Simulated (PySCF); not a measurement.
**Assignment exercise: C$_{5}$H$_{8}$N$_{2}$O$_{2}$Si**

Bonds (- single, = double, # triple, : aromatic): C1-O2, O2-C3, C3=O4, C3-C5, C5:C6, C6:N7, N7:C8, C8:N9, N9-Si10, N9:C5. C1 carries H11, H12, H13; C6 carries H14; C8 carries H15; Si10 carries H16, H17, H18.

- GIAO PBE0/pcSseg-1 shieldings
- coordinates at the GFN2-xTB level
- run in PySCF 2.14
- one conformer, non-relativistic Hamiltonian, averaged over atoms made equivalent by symmetry, fast rotation or ring inversion, no solvent

Chemical shifts δ = σref − σ; TMS for ¹³C (σ = 186.93 ppm) and ¹H (σ = 31.72 ppm), all at this level.

Question: Assign these signals to the numbered atoms. ¹³C{¹H} NMR (computed): δ 173.0 (C), 149.9 (CH), 144.0 (CH), 130.9 (C), 54.6 (CH3).

Answer: 
173.0 → C3, ester carbonyl carbon: lone-pair donation from the attached heteroatom keeps it upfield of a ketone carbonyl
149.9 → C8, aromatic CH between two ring heteroatoms
144.0 → C6, aromatic CH next to a ring nitrogen: the adjacent pyridine-type nitrogen withdraws density from it
130.9 → C5, substituted aromatic carbon next to a ring nitrogen
54.6 → C1, methyl carbon bonded to O: the inductive effect lowers its shielding

Question: Assign these signals to the numbered atoms. ¹H NMR (600 MHz, computed): δ 8.01 (m, 1H), 7.61 (m, 1H), 5.15 (s, 3H), 4.17 (s, 3H).

Answer: 
8.01 → H14, hydrogen on an aromatic CH next to a ring nitrogen: ring current plus the neighbouring ring nitrogen
7.61 → H15, hydrogen on an aromatic CH between two ring heteroatoms: the ring current deshields protons in the ring plane
5.15 → H16/H17/H18, hydrogen on a silicon bonded to N
4.17 → H11/H12/H13, hydrogen on a methyl carbon bonded to O: its carbon carries O, hence the downfield position

Shifts are as computed. Against solution values, carbons near 30 ppm lie about +3 ppm off and those near 130 ppm about +5 ppm. Of 1309 compounds with measured shifts, 239 miss one by over three times the rms of a fit or turn the order of signals round; such compounds aren't used in these exercises. Multiplicities follow the n + 1 count of equivalent neighbours, as no J values were calculated; m marks all less simple cases, F and P coupling included.

Time and hardware: the PBE0/pcSseg-1 NMR shielding run behind this (18 atoms in its input) took 44 s (wall time) on one thread of Arm Neoverse V2, with a peak memory of 0.96 GiB. The host was shared with other jobs.
